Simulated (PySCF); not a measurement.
# Structure revision by computed shifts

A compound C6H10ClNSi gives the data below (simulated from a calculation) and was assigned the structure `C[SiH2]C/C(Cl)=C/CC#N`.

13C{1H} NMR (computed): δ 152.5 (CH2), 142.2 (CH), 135.6 (CH), 67.3 (CH), 25.2 (CH2), 17.2 (CH2).

1H NMR (300 MHz, computed): δ 7.73 (d, 1H), 7.29 (d, 1H), 6.60 (m, 1H), 6.35 (m, 1H), 5.03 (m, 1H), 3.63 (m, 1H), 2.55 (m, 1H), 1.87 (m, 1H), 1.23 (m, 1H), 0.90 (m, 1H).

Calculated, not measured (PySCF 2.14.0 with density-fitted response routines): GFN2-xTB geometry, PBE0/pcSseg-1 with gauge-including orbitals. One computed conformer, gas phase, non-relativistic.

Chemical shifts δ = σref − σ; 1H (σref 31.72) and 13C (σref 186.93) against TMS, all at this level.

(1) Compare with the shifts computed for the proposed structure, pairing carbons in order of shift.

(2) Which isomer fits?

## Answers

(1) Mapped SMILES: `[CH3:1][SiH2:2][CH2:3]/[C:4]([Cl:5])=[CH:6]/[CH2:7][C:8]#[N:9]`. Hydrogens are named by the atom that carries them.

| atom | computed for proposal | given list | difference |
| --- | --- | --- | --- |
| C4 | 152.2 | 152.5 | -0.3 |
| C8 | 121.0 | 142.2 | -21.2 |
| C6 | 118.6 | 135.6 | -17.0 |
| C3 | 31.1 | 67.3 | -36.2 |
| C7 | 18.8 | 25.2 | -6.4 |
| C1 | -6.6 | 17.2 | -23.8 |

The rms difference is 21.1 ppm and the largest -36.2 ppm at C3 (allylic sp3 CH2 bonded to Si). The carbon types in order of shift don't match either: C, C, CH, CH2, CH2, CH3 for the proposal against CH2, CH, CH, CH, CH2, CH2 in the data. The proposal doesn't fit.

(2) `InChI=1S/C6H10ClNSi/c1-8-6-4-2-3-5-9(6)7/h2,4,6,9H,1,3,5H2/t6-,9-/m0/s1`.

1. Carbon types of the structure: 3 × CH, 3 × CH2, leaving 1 H on heteroatoms.
2. δC 152.5: C=N carbon.
3. δC 142.2, 135.6: alkene CH; an sp2 carbon of a C=C bond.
4. δC 67.3: allylic sp3 CH bonded to N and Si; pulled downfield by the heteroatom.
5. δH 2.55, 1.87: hydrogen on an allylic sp3 CH2; allylic position.

The data come from this structure; uniqueness wasn't tested.

Shifts are as computed. Against solution values, carbons near 30 ppm lie about +3 ppm off and those near 130 ppm about +5 ppm. Of 1309 compounds with measured shifts, 239 miss one by over three times the rms of a fit or turn the order of signals round; such compounds aren't used in these exercises. Multiplicities follow the n + 1 count of equivalent neighbours, as no J values were calculated; m marks all less simple cases, F and P coupling included.

Time and hardware: of two timed runs behind this (PBE0/pcSseg-1 NMR shielding; inputs of 19 atoms), the shorter took 24 s of wall time and the longer 2.3 min, on one thread of AMD EPYC 9B45 or Intel Xeon at 2.5 GHz. The hosts were shared with other jobs.
